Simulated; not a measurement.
A set of 12 reactions (group exchange), with CCSD(T)/CBS values in kJ/mol:

```
                                                               reaction      ΔE
                                `COC[SiH2]P` + BH₃ → `B[SiH2]COC` + PH₃    39.8
          `O[BH][GeH2][CH2]O` + `F[SiH3]` → `OC[SiH2]F` + `O[BH][GeH3]`   -14.4
                `OCB[SiH3]` + `[Cl][SnH3]` → `[SiH3][SnH2][Cl]` + `BCO`   -51.6
      `[F][GeH]([F])[Cl]` + `O=C=NCF` → `O=C=[N][GeH]([F])[Cl]` + `FCF`    14.2
          `P[SiH2][GaH2]` + `C#C[SiH3]` → `C#C[SiH2]P` + `[SiH3][GaH2]`     2.1
                                  `CC[Se]C=N` + BH₃ → `B[Se]CC` + `C=N`  -120.2
          `O[SiH2]F` + `CN[SiH2][AlH2]` → `O[SiH2]N[SiH2][AlH2]` + `CF`    87.2
                                    `CC(=N)O` + `CF` → `CC(=N)CF` + H₂O     4.9
                      `F[SiH](F)Br` + `C=CCS` → `F[SiH](F)S` + `C=CCBr`    33.2
                    `C=C(O)[SiH2]O` + SiH₄ → `C=C([SiH3])[SiH2]O` + H₂O   -70.6
            `CO[Si](F)(F)SC` + `C=C(O)F` → `CO[Si](O)(F)F` + `C=C(F)SC`   -71.4
`[F][GeH]([F])[Cl]` + `CC1=C(I)C1` → `[F][GeH]([Cl])[I]` + `CC1=C(F)C1`    50.6
```

Calculated with an electronic-structure code (gas phase, PBE0-D4/def2-TZVP geometries, no zero-point term in ΔE). CCSD(T)/CBS adds triple-zeta CCSD(T) − MP2 to the extrapolated MP2 energy (def2 sets, frozen cores). This one scheme is used for every species. Functionals use def2-TZVPP. B3LYP here is the variant with VWN-RPA as its local correlation; programs differ in this. def2 core potentials past Kr. For Br, Ga, Ge, I, Se, Sn outer-core shells are correlated without core-valence functions, which leaves a few kJ/mol of doubt a bond. Scalar relativity is left out up to krypton. Each species was taken in one conformer, which may not be the lowest. Close contacts that the SMILES don't draw, and that count in the energies: O···B 1.68 Å in `BCO`.

(1) Give the mean, mean absolute and largest difference (level minus CCSD(T)/CBS, kJ/mol) for: r2SCAN-D4, PBE0-D4, B3LYP-D4, ωB97M-V, PBE, PBE0, HF/def2-TZVPP, MP2/def2-TZVPP, CCSD/def2-TZVPP, CCSD(T)/def2-TZVPP, HF/def2-QZVPP, MP2/def2-QZVPP, SCS-MP2/def2-QZVPP, CCSD/CBS(def2). (Estimate.)

The largest T1 diagnostic in the set is 0.015, for `O=C=NCF` (customary mark 0.02).

CCSD(T)/CBS is a level of theory with its own doubt, and the functionals carry their triple-zeta basis error, so these figures describe this set and don't rank the functionals.

## Answers

(1) The calculation gave: 
| level | mean | mean absolute | largest |
| --- | --- | --- | --- |
| r2SCAN-D4 | 2.4 | 6.6 | 15.8 |
| PBE0-D4 | 1.1 | 6.7 | -18.3 |
| B3LYP-D4 | 2.4 | 6.9 | 14.9 |
| ωB97M-V | 1.1 | 5.1 | 11.7 |
| PBE | 2.0 | 9.4 | 22.5 |
| PBE0 | 1.4 | 7.5 | -18.9 |
| HF/def2-TZVPP | 4.5 | 9.2 | 32.9 |
| MP2/def2-TZVPP | 1.7 | 3.9 | 13.1 |
| CCSD/def2-TZVPP | 1.0 | 2.9 | 7.7 |
| CCSD(T)/def2-TZVPP | 0.8 | 2.6 | 6.2 |
| HF/def2-QZVPP | 4.9 | 8.8 | 33.6 |
| MP2/def2-QZVPP | 1.4 | 4.3 | 11.1 |
| SCS-MP2/def2-QZVPP | 2.3 | 3.3 | 11.2 |
| CCSD/CBS(def2) | 0.2 | 1.3 | 5.3 |

Wall-clock times of runs on species here (3 to 14 atoms): PBE0-D4/def2-TZVPP single point (44 runs), 0.2 to 6 s each on 2 to 4 threads, plus one NVIDIA H100 GPU for one of the runs; r2SCAN-D4/def2-TZVPP single point (44 runs), 0.45 to 7.5 s each on 2 to 4 threads, plus one NVIDIA H100 GPU for one of the runs; wB97M-V/def2-TZVPP single point (44 runs), 0.55 to 18 s each on 2 to 4 threads, plus one NVIDIA H100 GPU for one of the runs; CCSD(T)/def2-QZVPP single point (8 runs), 1.4 to 21 s each on 2 threads; PBE0-D4/def2-TZVP relaxation (44 runs), 0.8 s to 2.4 min each on 2 to 4 threads, plus one NVIDIA H100 GPU for one of the runs; PBE0-D4/def2-TZVP vibrational analysis (35 runs), 0.8 s to 3.6 min each on 2 to 4 threads. They ran on various AMD EPYC, Arm Neoverse and Intel Xeon processors (where recorded). Some hosts and some GPUs were shared with other jobs. The program was a development build.
